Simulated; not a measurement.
Problem. Charge is removed step by step from the 3p3/2 level of U73+, starting from [Ne] 3s2 3p(1/2: 2, 3/2: 4) 3d1. Code: a radial shooting solver on a logarithmic mesh with Libxc functionals. Model: Dirac Kohn-Sham, PBEsol, spin-unpolarised, spherical densities, finite nucleus; open shells fill j = l - 1/2 first; Fermi nuclear charge, rms radius 5.8571 fm. At the starting occupation the eigenvalue is -9480.1 eV. Estimate the energy to remove one whole electron from this level, the eigenvalue at the end, and how far E(n) bends from a straight line.

Solution. Delta-SCF 9560.1 eV; final eigenvalue -9640.2 eV; the deviation from the straight line is -20.016 eV at 0.5 electron removed, the largest on the grid computed. Slater's transition state (half an electron removed) gives 9560.1 eV. Integrating minus the eigenvalue over the occupation (Janak's theorem) gives 9560.1 eV. The mean slope of the eigenvalue, de/dn, is 160 eV per electron.

Run times: 5 timed runs behind this took 0.04 s of wall time each, on one thread (processor not recorded).
